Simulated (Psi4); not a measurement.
phenol (C6H6O), singlet, geometry from GFN2-xTB.

Here is a job for Psi4.
```
memory 2 GB

molecule mol {
0 1
O     2.259293   -0.298921   -0.287124
C     0.922449   -0.110505   -0.112051
C     0.057277   -1.125493   -0.508917
C    -1.305203   -0.969555   -0.346681
C    -1.818898    0.191280    0.209001
C    -0.958327    1.200128    0.603423
C     0.408383    1.053884    0.445251
H     2.742043    0.474912    0.027424
H     0.473875   -2.022158   -0.939484
H    -1.971602   -1.760747   -0.656584
H    -2.884621    0.308340    0.333696
H    -1.349204    2.108621    1.037557
H     1.081075    1.843962    0.754228
}

set {
  basis def2-svpd
  reference rks
}

energy('b3lyp')
print_variables()
```

Q: What does this run give for the dipole moment, total energy, nuclear repulsion energy, number of basis functions?

A: 
- dipole moment = 1.30 D
- total energy = -307.2683 Eh
- nuclear repulsion energy = 272.6305 Eh
- number of basis functions = 191
